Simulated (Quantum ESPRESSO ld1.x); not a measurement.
Results of a calculation; reference values are marked as such.
All-electron atom: Cf68+ in [Ar] 3d10 4s2 (the NIST ground configuration). Code: ld1.x of Quantum ESPRESSO 7.5. Model: scalar-relativistic Kohn-Sham, revPBE, spin-unpolarised, spherical densities, point nucleus.

Radial electron density D(r) = 4 pi r^2 rho(r):

```
   r/bohr * D(r) (the largest magnitude, 191, reaches the edge; | marks zero)
 0.001472 |             *
 0.001647 |               *
 0.001857 |                 *
 0.002077 |                   *
 0.002341 |                      *
  0.00264 |                        *
 0.002953 |                           *
 0.003329 |                             *
 0.003754 |                                *
 0.004199 |                                  *
 0.004734 |                                     *
 0.005295 |                                      *
  0.00597 |                                        *
 0.006731 |                                        *
 0.007529 |                                         *
 0.008489 |                                        *
 0.009495 |                                       *
  0.01071 |                                      *
  0.01207 |                                    *
   0.0135 |                                   *
  0.01522 |                                  *
  0.01716 |                                   *
   0.0192 |                                    *
  0.02165 |                                       *
  0.02421 |                                          *
   0.0273 |                                              *
  0.03078 |                                                  *
  0.03443 |                                                     *
  0.03881 |                                                      *
  0.04376 |                                                     *
  0.04895 |                                                 *
  0.05519 |                                             *
  0.06173 |                                         *
   0.0696 |                                       *
  0.07848 |                                        *
  0.08778 |                                          *
  0.09897 |                                              *
   0.1107 |                                               *
   0.1248 |                                            *
   0.1407 |                                      *
   0.1574 |                              *
   0.1775 |                     *
   0.2001 |              *
   0.2238 |         *
   0.2523 |     *
   0.2822 |   *
   0.3182 |  *
   0.3588 |*
   0.4013 |*
   0.4525 *
   0.5102 *
   0.5707 *
   0.6434 *
   0.7197 *
```

D(r) has 3 maxima, at r = 0.00741, 0.0385, 0.110 bohr, and minima at 0.0158, 0.0719 bohr, inside which lie 1.84, 10.88 electrons.

Time and hardware: the run behind this took 0.68 s on one thread of Intel Xeon at 2.6 GHz. The host was shared, so the time is rough.
